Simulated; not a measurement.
Species: Sm2+. Configuration: [Kr] 4d10 4f6.5 5s1.5 5p6 (fractional occupations, a model configuration). All-electron calculation, Dirac Kohn-Sham, HCTH/407, spin-unpolarised, spherical densities, finite nucleus; open shells are shared between the two j in proportion to 2j + 1; Fermi nuclear charge, rms radius 5.0819 fm. Program: a radial shooting solver on a logarithmic mesh with Libxc functionals.

Normalised radial functions P(r) = r R(r) (large component), r in bohr:

| r | 4f7/2 |
|---|---|
| 0.001273 | 0.0000 |
| 0.001993 | 0.0000 |
| 0.003145 | 0.0000 |
| 0.004961 | 0.0000 |
| 0.007765 | 0.0000 |
| 0.01225 | 0.0000 |
| 0.01933 | 0.0002 |
| 0.03026 | 0.0013 |
| 0.04774 | 0.0061 |
| 0.07531 | 0.0262 |
| 0.1179 | 0.0931 |
| 0.186 | 0.2717 |
| 0.2934 | 0.5963 |
| 0.4593 | 0.9206 |
| 0.7246 | 0.9768 |
| 1.143 | 0.7292 |
| 1.789 | 0.4138 |
| 2.823 | 0.1690 |
| 4.455 | 0.0446 |
| 6.972 | 0.0048 |
| 11 | 0.0001 |

4f7/2: eigenvalue -15.345 eV, 0 radial nodes, <r> = 1.01 bohr, 90 % of the charge inside 1.78 bohr.

The run behind this needed 0.19 s (wall time) on one thread (processor not recorded).
